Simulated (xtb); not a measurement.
Cl$_{2}$Pb, singlet, geometry from GFN2-xTB (such geometries of metal compounds can be far from the true shape); GFN2-xTB with ALPB(water) (xtb 6.7.1).

This input is right and runs as meant.

Input for xtb:
```
$ xtb mol.xyz --gfn 2 --chrg 0 --uhf 0 --alpb water --json

# file mol.xyz
3

Pb     0.00765115    -0.01117216     0.46344358
Cl     1.26191218     1.44651416    -1.10463352
Cl    -1.29881774    -1.39262489    -1.13080023
```

It converges to -11.50701 Eh.

Edit:
```diff
-$ xtb mol.xyz --gfn 2 --chrg 0 --uhf 0 --alpb water --json
+$ xtb mol.xyz --gfn 3 --chrg 0 --uhf 0 --alpb water --json
```

Question: Predict the outcome of the edited job.

Answer: --gfn 3 names no method. The program accepts it and gives the same energy as the correct input, -11.50701 Eh, so here the slip does no harm.

Edit:
```diff
-Cl    -1.29881774    -1.39262489    -1.13080023
+Cl   -1,29881774   -1.39262489   -1.13080023
```

Question: What does the program do after this edit?

Answer: A coordinate of atom 3 has a decimal comma. The run ends without an error, but with the wrong result: -11.50301 Eh against -11.50701 Eh for the correct input (2.51 kcal/mol). Signs: gap 3.17 eV in place of 3.00 eV; gradient norm 0.042 Eh/bohr in place of 0.009 Eh/bohr.

Edit:
```diff
-Cl     1.26191218     1.44651416    -1.10463352
+Cl    0.38392946    0.42613374   -0.00697955
```

Question: Predict the outcome of the edited job.

Answer: Atom 2 was placed far too close to atom 1. The run ends without an error, but with the wrong result: 118.88096 Eh against -11.50701 Eh for the correct input (130.39 Eh). Signs: gap 4.43 eV in place of 3.00 eV; gradient norm 575.827 Eh/bohr in place of 0.009 Eh/bohr.

Edit:
```diff
 # file mol.xyz
-3
+4
```

Question: What happens when this is run?

Answer: The first line of the XYZ file counts one atom too many. The program stops before any SCF cycle: `-1- Error: Atom number missmatch in xyz file`.
